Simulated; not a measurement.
A set of 12 reactions (ligand exchange), with CCSD(T)/CBS values in kJ/mol:

```tsv
reaction	ΔE
`C#[C][Ga]([Cl])[Cl]` + HI → `[Cl][Ga]([Cl])[I]` + `C#C`	-90.2
`[F][Hf]([F])([Cl])[Cl]` + HCl → `[F][Hf]([Cl])([Cl])[Cl]` + H–F	13.4
`[NH2][Ga]([F])[SH]` + `O[SiH3]` → `[NH2][Ga]([F])[O][SiH3]` + H₂S	17.9
`[SH][GeH]` + CH₃OH → `C[O][GeH]` + H₂S	19.7
`[NH2][Al]1[SiH2][S]1` + H–F → `[F][Al]1[SiH2][S]1` + NH₃	-83.7
`O[SiH2][SiH2]CF` + `N[SiH2]N` → `N[SiH2]N[SiH2]O` + `FC[SiH3]`	-87.8
`[F][Ga-]1([Cl])[O]C=CC=[O+]1` + H₂S → `[F][Ga]([SH])[Cl]` + `O=C/C=C\O`	77.6
`O=C[Te][SiH2][AlH2]` + `N=C[SeH]` → `[AlH2]/[N]=C\[SeH]` + `O=C[Te][SiH3]`	-64.8
`C[N]([SiH2]Cl)[GeH2][Cl]` + `N[Si](O)(O)F` → `O[Si](O)(F)N[SiH2]Cl` + `C[NH][GeH2][Cl]`	0.9
`[OH][In]([Br])[Br]` + CH₃OH → `C[O][In]([OH])[Br]` + HBr	109.1
`S[SiH2][SnH3]` + `BNC` → `BN(C)[SiH2]S` + `[SnH4]`	-8.2
`O=C=NBF` + HCl → `O=C=NBCl` + H–F	52.8
```

Gas-phase electronic energies from the program, PBE0-D4/def2-TZVP geometries. CCSD(T)/CBS adds triple-zeta CCSD(T) − MP2 to the extrapolated MP2 energy (def2 sets, frozen cores). This one scheme is used for every species. Double bonds are as drawn, so ΔE can hold a change between cis and trans. Functionals use def2-TZVPP. B3LYP here is the variant with VWN-RPA as its local correlation; programs differ in this. def2 core potentials past Kr. For Br, Ga, Ge, Hf, I, In, Se, Sn, Te outer-core shells are correlated without core-valence functions, which leaves a few kJ/mol of doubt a bond. Scalar relativity is left out up to krypton. One conformer a species, not always the lowest. Close contacts that the SMILES don't draw, and that count in the energies: Al···Te 2.86 Å in `O=C[Te][SiH2][AlH2]`.

Task: Give the mean, mean absolute and largest difference (level minus CCSD(T)/CBS, kJ/mol) for: PBE-D4, PBE0-D4, B3LYP-D4, B2PLYP, r2SCAN, PBE0, B3LYP, CCSD/def2-TZVPP, CCSD(T)/def2-TZVPP, HF/def2-QZVPP, SCS-MP2/def2-QZVPP, HF/CBS(def2), MP2/CBS(def2), CCSD/CBS(def2). (Estimate.)

Result: the program gave:
```
             level  mean  mean absolute  largest
            PBE-D4   3.0            8.8    -25.0
           PBE0-D4   3.8            7.0     14.4
          B3LYP-D4  -0.8            4.3    -17.3
            B2PLYP  -1.8            4.9    -20.9
            r2SCAN   1.3            5.0     10.1
              PBE0   3.9            8.0    -17.0
             B3LYP  -0.8            8.0    -24.3
   CCSD/def2-TZVPP   0.3            5.3     11.7
CCSD(T)/def2-TZVPP   0.0            4.1      8.0
     HF/def2-QZVPP  -1.2           15.2    -40.8
SCS-MP2/def2-QZVPP  -3.0            4.4    -15.0
      HF/CBS(def2)  -1.3           15.3    -41.0
     MP2/CBS(def2)  -2.8            4.3     -8.3
    CCSD/CBS(def2)   0.2            2.0     -5.1
```

The largest T1 diagnostic in the set is 0.018, for `O=C/C=C\O` (customary mark 0.02).

CCSD(T)/CBS is a level of theory with its own doubt, and the functionals carry their triple-zeta basis error, so these figures describe this set and don't rank the functionals.

Wall-clock times of runs on species here (2 to 13 atoms): PBE-D4/def2-TZVPP single point (42 runs), 0.2 to 15 s each on 2 to 4 threads, plus one NVIDIA H100 GPU for 3 of the runs; PBE0-D4/def2-TZVPP single point (42 runs), 0.15 to 9.5 s each on 2 to 4 threads, plus one NVIDIA H100 GPU for 3 of the runs; CCSD(T)/def2-QZVPP single point (14 runs), 0.75 to 87 s each on 2 threads, plus one NVIDIA H100 GPU for 5 of the runs; MP2/def2-QZVPP single point (28 runs), 4.2 to 45 s each on 2 to 4 threads, plus one NVIDIA H100 GPU for 5 of the runs; PBE0-D4/def2-TZVP relaxation (42 runs), 0.6 s to 2.7 min each on 2 to 4 threads, plus one NVIDIA H100 GPU for 4 of the runs; PBE0-D4/def2-TZVP vibrational analysis (34 runs), 1.2 s to 4.3 min each on 2 to 4 threads, plus one NVIDIA H100 GPU for one of the runs. They ran on various AMD EPYC, Arm Neoverse and Intel Xeon processors (where recorded). Some hosts and some GPUs were shared, so the times are rough. The program was a development build.
